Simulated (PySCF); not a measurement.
An unknown is described by computed data only.

Formula: C9H18Si.

- Dipole: 0.75 D [B3LYP/pcSseg-1]
- NMR, other nuclei: isotropic shieldings of nuclei other than C and H, by class: 378 (1 Si) ppm [GIAO B3LYP/pcSseg-1]
- Rotational structure: rotational constants A, B, C: 2.409, 0.621, 0.522 GHz [PBE0-D3(BJ)/def2-SVP]
- 13C NMR: chemical shifts (computed TMS as zero) by class: 49.7 (1 C), 48.2 (1 C), 35.3 (1 C), 30.7 (1 C), 30.4 (1 C), 28.8 (1 C), 19.4 (1 C), 13.4 (1 C), 10.7 (1 C) ppm [GIAO B3LYP/pcSseg-1]
- 1H NMR: chemical shifts (computed TMS as zero) by class: 4.04 (1 H), 3.92 (1 H), 2.02 (1 H), 1.98 (1 H), 1.94 (1 H), 1.72 (1 H), 1.65 (1 H), 1.62 (1 H), 1.56 (1 H), 1.44 (1 H), 1.43 (1 H), 1.29 (1 H), 0.86 (1 H), 0.81 (1 H), 0.78 (1 H), 0.52 (1 H), 0.50 (1 H), -0.07 (1 H) ppm [GIAO B3LYP/pcSseg-1]

Gas-phase values; electronic properties from PySCF, density fitting. Levels stand in brackets. One conformer (not necessarily the lowest) at the PBE0-D3(BJ)/def2-SVP geometry, without solvent, vibrations or thermal averaging. NMR classes are plain means over equivalent atoms (diastereotopic ones count apart unless rotation or inversion swaps them), as if these changed places fast.

**Question.** Give a SMILES that accounts for the data.

**Answer.** Numbering: `[CH2:1]1[CH2:2][CH:3]([C@@H:4]2[CH2:5][CH2:6][CH2:7][SiH2:8][CH2:9]2)[CH2:10]1`. Its formula, C9H18Si, gives 2 degrees of unsaturation: 2 rings and 0 π bonds in the structure found. 9 carbons fall into 9 classes; from least to most shielded: sp3 CH carbon [C4] (49.7 ppm), four-membered-ring carbon [C3] (48.2 ppm), ring CH2 carbon [C5] (35.3 ppm), four-membered-ring carbon [C2] (30.7 ppm), four-membered-ring carbon [C10] (30.4 ppm), ring CH2 carbon [C6] (28.8 ppm), four-membered-ring carbon [C1] (19.4 ppm), ring sp3 carbon bound to silicon [C9] (13.4 ppm), ring sp3 carbon bound to silicon [C7] (10.7 ppm). Hydrogen classes from least to most shielded: 1 H on an SiH2 silicon, Si8 (4.04 ppm), 1 H on an SiH2 silicon, Si8 (3.92 ppm), 1 H on a ring CH2 carbon, C6 (2.02 ppm), 1 H on a four-membered-ring carbon, C10 (1.98 ppm), 1 H on a four-membered-ring carbon, C2 (1.94 ppm), 1 H on a four-membered-ring carbon, C1 (1.72 ppm), 1 H on a four-membered-ring carbon, C3 (1.65 ppm), 1 H on a four-membered-ring carbon, C1 (1.62 ppm), 1 H on a ring CH2 carbon, C5 (1.56 ppm), 1 H on a four-membered-ring carbon, C2 (1.44 ppm), 1 H on a four-membered-ring carbon, C10 (1.43 ppm), 1 H on a ring CH2 carbon, C6 (1.29 ppm); 6 more classes are left out. The other shieldings belong to: 378 ppm, SiH2 silicon [Si8]. The optimised geometry has point group C1 and is an asymmetric top. Structure: `C1CC([C@@H]2CCC[SiH2]C2)C1`. Computed isomers that give other values at the same levels: `C[C@H]1CCC[Si]12CCCC2` (rotational constant A: 1.794 GHz; this holds for the one conformer computed); `[SiH3]C[C@]12CCC[C@H]1CCC2` (rotational constant A: 1.714 GHz; this holds for the one conformer computed); `C[C@H]1CC[Si]2(CCCC2)C1` (rotational constant A: 2.512 GHz; this holds for the one conformer computed). The assignments are read from this structure; whether some other isomer fits the data as well wasn't checked. The mirror image fits equally.

Wall time of the runs with 28 atoms in the input: B3LYP/pcSseg-1 NMR shielding, 2.2 min; PBE0-D3(BJ)/def2-SVP geometry optimisation (4 runs), 2.6 to 11 min each. They ran on one thread of AMD EPYC or Arm Neoverse N1 (where recorded). Each time covers all that its run computed. Some hosts were shared, so the times are rough.
